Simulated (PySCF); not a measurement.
Spectrum to structure. Method used: TDDFT B3LYP/def2-SVPD, vertical, gas phase, core orbitals frozen in the response in PySCF 2.14.0, density-fitted response routines. Geometries: GFN2-xTB, one conformer each.

```tsv
state	E (eV)	f	main configurations (H = HOMO, L = LUMO)
S1	5.29	0.136	H→L (82%), H→L+1 (10%)
S2	5.73	0.070	H→L+1 (71%), H→L+2 (22%)
S3	5.96	0.144	H→L+2 (68%), H→L+1 (14%)
S4	6.20	0.032	H-1→L (85%)
S5	6.42	0.154	H→L+3 (83%)
S6	6.50	0.0015	H→L+4 (88%)
S7	6.68	0.012	H-2→L (95%)
S8	6.86	0.038	H→L+5 (67%), H-1→L+1 (17%)
```

Question: Which candidate is it? All have the formula C4H9ClO2Si.
A. `ClC[SiH]1OCCCO1`
B. `ClC[SiH2]C(=O)COC`
C. `CO/C=C\[C@@H](Cl)[SiH2]O`

Answer: C. Its S1 lies at 5.29 eV; the nearest of the others has S1 at 6.63 eV. S1 is HOMO→LUMO (82%), HOMO→LUMO+1 (10%). Löwdin shares by element: HOMO carbon 55% or more, oxygen 22% or more (atoms not listed hold the other 22%); LUMO carbon 46% or more, chlorine 30% (atoms not listed hold the other 24%). At the same level the other candidates give, for their lowest levels:
- `COCC(=O)[SiH2]CCl`: 3.32 eV (f 0.003); 5.29 eV (f 0.013); 5.34 eV (f 0.024); 5.62 eV (f 0.001); 6.06 eV (f 0.017); T1 2.69 eV; HOMO -6.84, LUMO -1.92 eV
- `ClC[SiH]1OCCCO1`: 6.63 eV (f 0.015); 7.09 eV (f 0.038); 7.11 eV (f 0.023); 7.27 eV (f 0.007); 7.30 eV (f 0.001); T1 6.08 eV; HOMO -7.61, LUMO 0.07 eV

The values belong to the conformer `[CH3:1][O:2]/[CH:3]=[CH:4]\[C@@H:5]([Cl:6])[SiH2:7][OH:8]`: C1–O2–C3–C4 -170°, C3–C4–C5–Cl6 126°, C4–C5–Si7–O8 -63°, H–O8–Si7–C5 -45°.
Triplets come from the Tamm–Dancoff approximation.

Timing: 3 timed runs behind this (TDDFT B3LYP/def2-SVPD; inputs of 17 atoms) took 63 s to 2.8 min of wall time each, on one thread of various Arm Neoverse and Intel Xeon processors. The hosts were shared with other jobs.
